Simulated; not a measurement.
A set of 12 reactions (group exchange), with CCSD(T)/CBS values in kJ/mol:

| reaction | ΔE |
| --- | --- |
| `[F][Sn]([F])([Cl])[I]` + `C=C(F)[SiH3]` → `[F][Sn]([F])([SiH3])[Cl]` + `C=C(F)I` | 104.6 |
| `ClCBr` + `CI` → `ClCCI` + HBr | -38.9 |
| `N[SiH2][NH][AlH][F]` + `[SiH3]Cl` → `[F][AlH][SiH2]Cl` + `N[SiH2]N` | 107.3 |
| `COB[SiH2][SiH3]` + `F[SiH2]N[SiH3]` → `F[SiH2]N[SiH2][SiH3]` + `COB[SiH3]` | 11.4 |
| `BCC[SiH2]Cl` + BH₃ → `BC[SiH2]Cl` + `BC` | -78.9 |
| `O=C[O][GeH3]` + `O[BH][GaH2]` → `O[BH][GaH][GeH3]` + `O=CO` | -11.7 |
| `ClB(Cl)Cl` + `B1CN1` → `ClB(Cl)B1CN1` + HCl | 71.6 |
| `C=C(S)Cl` + `C[SeH]` → `C=C(S)C[SeH]` + HCl | -40.1 |
| `C[B]([GaH2])CO` + `CCO` → `O[CH2][GaH2]` + `CB(C)CO` | -0.3 |
| `C[CH]([AlH2])CO` + `[AlH2][SiH3]` → `C[CH]([AlH2])[AlH][SiH3]` + CH₃OH | -50.4 |
| `COB(OC)OC` + `B[SiH2][SiH3]` → `B[SiH](C)[SiH3]` + `COB(O)OC` | -90.5 |
| `N[BH][SbH2]` + `C[SiH3]` → `[SiH3][CH2][SbH2]` + `BN` | 23.0 |

Gas-phase electronic energies from the program, PBE0-D4/def2-TZVP geometries. CCSD(T)/CBS adds triple-zeta CCSD(T) − MP2 to the extrapolated MP2 energy (def2 sets, frozen cores). This one scheme is used for every species. Functionals use def2-TZVPP. B3LYP here is the variant with VWN-RPA as its local correlation; programs differ in this. def2 core potentials past Kr. For Br, Ga, Ge, I, Sb, Se, Sn outer-core shells are correlated without core-valence functions, which leaves a few kJ/mol of doubt a bond. Scalar relativity is left out up to krypton. Each species was taken in one conformer, which may not be the lowest. Close contacts that the SMILES don't draw, and that count in the energies: O···Ga 2.33 Å in `C[B]([GaH2])CO`.

Give the mean, mean absolute and largest difference (level minus CCSD(T)/CBS, kJ/mol) for: PBE-D4, PBE0-D4, B3LYP-D4, ωB97X-V, B2PLYP, PBE, PBE0, B3LYP, HF/def2-TZVPP, SCS-MP2/def2-TZVPP, CCSD(T)/def2-TZVPP, HF/def2-QZVPP, MP2/CBS(def2), CCSD/CBS(def2). (Best estimate.)

The program gave:
```csv
level,mean,mean absolute,largest
PBE-D4,-3.8,7.6,-20.1
PBE0-D4,-2.5,5.1,-15.0
B3LYP-D4,0.0,3.1,-7.3
ωB97X-V,2.2,4.2,7.8
B2PLYP,1.6,3.9,9.0
PBE,-3.1,8.9,-21.5
PBE0,-1.7,6.0,-16.2
B3LYP,1.2,6.0,15.8
HF/def2-TZVPP,8.2,9.5,20.8
SCS-MP2/def2-TZVPP,2.5,4.2,11.4
CCSD(T)/def2-TZVPP,0.3,2.1,-7.5
HF/def2-QZVPP,8.5,10.0,22.9
MP2/CBS(def2),0.1,3.7,8.4
CCSD/CBS(def2),0.6,1.0,2.8
```

The largest T1 diagnostic in the set is 0.016, for `O=CO` (customary mark 0.02).

CCSD(T)/CBS is a level of theory with its own doubt, and the functionals carry their triple-zeta basis error, so these figures describe this set and don't rank the functionals.

Wall-clock times of runs on species here (2 to 16 atoms): PBE-D4/def2-TZVPP single point (47 runs), 0.25 to 8.5 s each on 2 to 4 threads, plus one NVIDIA H100 GPU for 2 of the runs; wB97X-V/def2-TZVPP single point (47 runs), 0.6 to 20 s each on 2 to 4 threads, plus one NVIDIA H100 GPU for 2 of the runs; MP2/def2-QZVPP single point (31 runs), 3.7 to 55 s each on 2 to 4 threads, plus one NVIDIA H100 GPU for 3 of the runs; PBE0-D4/def2-TZVP vibrational analysis (39 runs), 1.5 s to 8.7 min each on 2 to 4 threads, plus one NVIDIA H100 GPU for 4 of the runs. They ran on various AMD EPYC, Arm Neoverse and Intel Xeon processors (where recorded). Some hosts and some GPUs were shared, and the program was a development build.
